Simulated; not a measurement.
Question: The mean radii <r> (bohr) of the occupied orbitals of an atom or ion are listed with their occupations. All-electron calculation, scalar-relativistic Kohn-Sham, LDA (Slater exchange, Perdew-Wang correlation), spin-unpolarised, spherical densities, finite nucleus; Fermi nuclear charge, rms radius of each element as measured or else 0.836 A^(1/3) + 0.57 fm. Program: a radial shooting solver on a logarithmic mesh with Libxc functionals.

orbital  occ.      <r>
1s          2  0.01281
2s          2  0.05374
2p          6  0.05066
3s          2   0.1388
3p          6   0.1439
3d         10   0.1312
4s          2   0.2991
4p          6   0.3240
4d         10   0.3353
4f         14   0.3275
5s          2   0.6130
5p          6   0.6921
5d         10   0.8043
6s          2    1.344
6p          6    1.682
5f          7    1.231
7s          2    3.797
6d          1    3.168

Name the element and its charge.

Answer: Z = 96, curium, charge 0: Cm in [Rn] 5f7 6d1 7s2. The 1s radius gives Z: for a bare nucleus <r> = (2 gamma + 1)/(2Z) with gamma = sqrt(1 - (Z/c)^2), 0.01264 bohr for Z = 96, and screening makes it slightly larger (0.01281 here). The occupations add up to 96, and the charge is Z minus that.

Run time: the calculation behind this needed 0.18 s of wall time on one thread (processor not recorded).
